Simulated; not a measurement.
`O[SiH2][CH2][ZnH]` + `OCF` → `FC[O][ZnH]` + `C[SiH2]O`  (ligand exchange at a Zn–C bond)

Isolated molecules relaxed with PBE0-D4/def2-TZVP; ΔE leaves out vibrations. CBS: MP2 limit from def2 TZ/QZ plus the TZ coupled-cluster correction, frozen cores. This one scheme is used for every species. Functionals use def2-TZVPP. Scalar relativity is left out up to krypton. Each species was taken in one conformer, which may not be the lowest.

`O[SiH2][CH2][ZnH]`:

```xyz
10

O     0.319   -1.462    0.393
Si    0.695    0.115    0.817
C    -0.308    1.090   -0.369
Zn   -1.205   -0.314   -1.423
H     0.717   -2.193    0.869
H     0.335    0.324    2.249
H     2.167    0.309    0.683
H    -1.052    1.723    0.122
H     0.299    1.721   -1.023
H    -1.967   -1.312   -2.318
```

`OCF`:

Cartesian coordinates in Å:
```
O 0.874 -0.524 -0.364
C -0.345 -0.002 -0.021
F -0.391 1.356 -0.265
H 1.537 -0.220 0.262
H -0.581 -0.131 1.042
H -1.094 -0.480 -0.654
```

`FC[O][ZnH]`:

```xyz
7

F     0.106   -1.037   -0.808
C    -0.501   -0.751    0.452
O    -0.255    0.529    0.773
Zn    0.729    1.401   -0.475
H    -1.568   -0.961    0.307
H    -0.049   -1.465    1.153
H     1.538    2.283   -1.403
```

`C[SiH2]O`:

Cartesian coordinates in Å:
```
C 0.639 0.937 -0.301
Si -0.611 -0.276 0.362
O -0.570 -1.726 -0.429
H 0.547 1.895 0.218
H 0.486 1.111 -1.368
H 1.661 0.577 -0.156
H -1.989 0.232 0.159
H -0.367 -0.472 1.821
H 0.202 -2.279 -0.306
```

```csv
species,ωB97X-V energy (Eh)
`O[SiH2][CH2][ZnH]`,-2185.67639
`OCF`,-214.99462
`FC[O][ZnH]`,-1994.23287
`C[SiH2]O`,-406.46106
```

Question: Work out ΔE.

Answer: ΔE = (-1994.23287) + (-406.46106) − (-2185.67639) − (-214.99462) = -0.02292 Eh = -0.62 eV. CCSD(T)/CBS gives -0.60 eV.

Largest T1 diagnostic among the species: 0.016.

In def2-TZVPP, CCSD(T) changes the Hartree–Fock value by +0.18 eV (the triples alone add +0.02 eV) and MP2 by +0.21 eV. The D4 term adds +0.04 eV with B3LYP and +0.02 eV with PBE0; it sums over pairs of atoms, weighted by their polarisabilities, and B3LYP, whose exchange is more repulsive, gets the larger term.

B3LYP here is the variant with VWN-RPA as its local correlation; programs differ in this.

Wall-clock times of runs on species here (6 to 10 atoms): PBE0-D4/def2-TZVPP single point (4 runs), 0.9 to 3.8 s each on 2 to 4 threads; wB97X-V/def2-TZVPP single point (4 runs), 2.6 to 10 s each on 2 to 4 threads; PBE0-D4/def2-TZVP relaxation (4 runs), 6.5 to 37 s each on 2 to 4 threads; CCSD(T)/def2-TZVPP single point (2 runs), 7.5 to 56 s each on 2 threads; PBE0-D4/def2-TZVP vibrational analysis (2 runs), 24 s to 2.1 min each on 2 threads. The processor was Arm Neoverse V1 (where recorded). Some hosts were shared, so the times are rough. The program was a development build.
